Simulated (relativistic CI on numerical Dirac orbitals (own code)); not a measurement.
**Line list: Electric-dipole lines, Pa³⁴⁺**

Method of calculation: Dirac-Coulomb-Breit CI, KLI orbitals optimised for each configuration, QED by a radiative potential, unscaled Slater integrals (own radial code, finite nucleus).

CI space (outside the closed core [Ar] 3d10): 4s2.4p6.4d10.4f11, 4s2.4p6.4d10.4f10.5s, 4s2.4p6.4d9.4f12, 4s2.4p6.4d10.4f9.5s2, 4s2.4p6.4d8.4f13, 4s2.4p6.4d10.4f10.5p, 4s2.4p6.4d10.4f9.5s.5p, 4s2.4p5.4d10.4f12, 4s2.4p6.4d10.4f10.5d, 4s2.4p6.4d10.4f9.5p2, 4s2.4p6.4d9.4f11.5s, 4s2.4p6.4d9.4f10.5s2, 4s.4p6.4d10.4f12, 4s2.4p4.4d10.4f13, 4s2.4p6.4d10.4f10.6s, 4s2.4p5.4d9.4f13, 4p6.4d10.4f13, 4s.4p6.4d9.4f13, 4s.4p6.4d10.4f11.5s, 4s.4p5.4d10.4f13. Levels of other configurations are missing.

| λ vac (Å) | Lower | Upper | A (s⁻¹) | E lower (cm⁻¹) | E upper (cm⁻¹) |
| --- | --- | --- | --- | --- | --- |
| 177.68 | 4s2.4p6.4d10.4f10.5s 6I_17/2 [42] | 4s2.4p6.4d10.4f10.5p 4K°_17/2 [248] | 1.60e+10 | 1561324 | 2124122 |
| 179.49 | 4s2.4p6.4d10.4f10.5s 4K_17/2 [56] | 4s2.4p6.4d10.4f10.5p 4K°_17/2 [265] | 1.47e+10 | 1675629 | 2232761 |
| 179.50 | 4s2.4p6.4d10.4f10.5s 6I_15/2 [49] | 4s2.4p6.4d10.4f10.5p 4K°_15/2 [258] | 1.51e+10 | 1644677 | 2201782 |
| 180.29 | 4s2.4p6.4d10.4f10.5s 4M_21/2 [77] | 4s2.4p6.4d10.4f10.5p 4L°_19/2 [287] | 2.65e+10 | 1724768 | 2279423 |
| 180.58 | 4s2.4p6.4d10.4f10.5s 4L_19/2 [66] | 4s2.4p6.4d10.4f10.5p 4K°_17/2 [276] | 2.58e+10 | 1703774 | 2257560 |
| 181.01 | 4s2.4p6.4d10.4f10.5s 4K_17/2 [56] | 4s2.4p6.4d10.4f10.5p 4I°_15/2 [264] | 2.51e+10 | 1675629 | 2228094 |
| 181.28 | 4s2.4p6.4d10.4f10.5s 6I_17/2 [42] | 4s2.4p6.4d10.4f10.5p 6H°_15/2 [247] | 2.66e+10 | 1561324 | 2112958 |
| 181.28 | 4s2.4p6.4d10.4f10.5s 6I_15/2 [49] | 4s2.4p6.4d10.4f10.5p 6H°_13/2 [257] | 1.95e+10 | 1644677 | 2196306 |
| 181.36 | 4s2.4p6.4d10.4f10.5s 4H_13/2 [48] | 4s2.4p6.4d10.4f10.5p 4G°_11/2 [255] | 2.52e+10 | 1634419 | 2185797 |
| 181.48 | 4s2.4p6.4d10.4f10.5s 4I_15/2 [75] | 4s2.4p6.4d10.4f10.5p 4H°_13/2 [283] | 2.47e+10 | 1720182 | 2271217 |
| 181.88 | 4s2.4p6.4d10.4f10.5s 4G_11/2 [44] | 4s2.4p6.4d10.4f10.5p 4F°_9/2 [251] | 2.73e+10 | 1613516 | 2163322 |
| 182.14 | 4s2.4p6.4d10.4f10.5s 4K_13/2 [76] | 4s2.4p6.4d10.4f10.5p 2K°_15/2 [284] | 2.34e+10 | 1723592 | 2272609 |
| 182.26 | 4s2.4p6.4d10.4f10.5s 2L_15/2 [96] | 4s2.4p6.4d10.4f10.5p 2M°_17/2 [303] | 2.48e+10 | 1763855 | 2312521 |
| 182.99 | 4s2.4p6.4d10.4f10.5s 4I_15/2 [58] | 4s2.4p6.4d10.4f10.5p 4K°_17/2 [265] | 2.32e+10 | 1686274 | 2232761 |
| 183.32 | 4s2.4p6.4d10.4f10.5s 2H_11/2 [50] | 4s2.4p6.4d10.4f10.5p 4H°_13/2 [256] | 1.73e+10 | 1647528 | 2193018 |
| 183.33 | 4s2.4p6.4d10.4f10.5s 2L_17/2 [73] | 4s2.4p6.4d10.4f10.5p 2M°_19/2 [279] | 2.38e+10 | 1715167 | 2260637 |
| 183.40 | 4s2.4p6.4d10.4f10.5s 2M_19/2 [83] | 4s2.4p6.4d10.4f10.5p 2N°_21/2 [288] | 2.57e+10 | 1736418 | 2281677 |
| 183.52 | 4s2.4p6.4d10.4f10.5s 4I_13/2 [52] | 4s2.4p6.4d10.4f10.5p 4K°_15/2 [258] | 1.99e+10 | 1656893 | 2201782 |
| 183.54 | 4s2.4p6.4d10.4f10.5s 2G_9/2 [46] | 4s2.4p6.4d10.4f10.5p 4G°_11/2 [252] | 2.26e+10 | 1625818 | 2170662 |
| 184.14 | 4s2.4p6.4d10.4f10.5s 4I_15/2 [43] | 4s2.4p6.4d10.4f10.5p 4K°_17/2 [248] | 2.33e+10 | 1581061 | 2124122 |

Terms are leading LS components. Brackets give the number of a level in order of energy, since labels repeat. The list gives strong lines, with weight on those to low levels, without lines whose two gauges differ by over a factor of 2.5, among the lowest 400 of 9793 levels, so that lines to higher ones, which can be the strongest, are missing. Levels whose partners in the same complex of configurations lie outside the list can be far off, and so can their lines. Rates are taken at the computed energies, electric ones in the length gauge.

At this charge energies of transitions that change n are usually good to better than 1 %, and those within a shell (Δn = 0) to a few per cent. Terms inside the open d or f shell come out 10 to 20 % too wide with unscaled integrals.

LS names give the leading component of a level, which can be under half, so a name can repeat, a term be missing and a line seem to break the LS rules.

The calculation behind this took 15 s on one thread (processor not recorded).
